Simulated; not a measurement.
Reaction (ligand exchange at a B–C bond): `BCO` + `C[SiH2]N` → `BN[SiH2]C` + CH₃OH

Isolated molecules relaxed with PBE0-D4/def2-TZVP; ΔE leaves out vibrations. CCSD(T)/CBS is the MP2 limit (def2-TZVPP, def2-QZVPP) plus CCSD(T) − MP2 in def2-TZVPP, frozen cores. This one scheme is used for every species. DFT in def2-TZVPP. B3LYP here is the variant with VWN-RPA as its local correlation; programs differ in this. Each species was taken in one conformer, which may not be the lowest. Close contacts that the SMILES don't draw, and that count in the energies: O···B 1.68 Å in `BCO`.

CCSD(T)/CBS gives -141.5 kJ/mol.

(1) Another level gave -148.1 kJ/mol. Which?
A. B3LYP-D4/def2-TZVPP
B. MP2/def2-TZVPP
C. BHLYP-D4/def2-TZVPP
D. LC-ωPBE/def2-TZVPP

(2) What do rigid-rotor, harmonic-oscillator terms from PBE0-D4/def2-TZVP frequencies (298.15 K, 1 bar) make of the CCSD(T)/CBS value? (Best estimate.)

Largest T1 diagnostic among the species: 0.012.

## Answers

(1) A. B3LYP-D4 -148.1, MP2/def2-TZVPP -138.7, LC-ωPBE -131.5, BHLYP-D4 -155.2 kJ/mol.

(2) Computed: ΔZPE = +1.9 kJ/mol, ΔH = -138.5 kJ/mol, ΔS = 9 J/(mol·K), ΔG = -141.1 kJ/mol. Modes under 50 cm⁻¹ make the entropy rough.

From BLYP to BHLYP (50 % exact exchange), in def2-TZVPP and without D4, ΔE moves by −9.7 kJ/mol. Leaving LDA and LC-ωPBE aside and taking each functional with its dispersion term where it has one, the values, not all of them listed here, spread over 23.7 kJ/mol, from BHLYP-D4 to PBE-D4. LDA lies +8.3 kJ/mol from PBE without D4.

CCSD(T)/CBS has its own doubt, a few kJ/mol and more with outer-core shells, so smaller differences from it don't rank the levels.

Wall times of runs on species here (6 to 12 atoms): PBE-D4/def2-TZVPP single point (4 runs), 1.4 to 4.6 s each; LC-wPBE/def2-TZVPP single point (2 runs), 1.6 to 4.2 s each; MP2/def2-QZVPP single point (2 runs), 10 to 18 s each; PBE0-D4/def2-TZVP vibrational analysis (4 runs), 29 s to 3.8 min each. They ran on 2 threads of Arm Neoverse V2 (where recorded). Some hosts were shared with other jobs. The program was a development build.
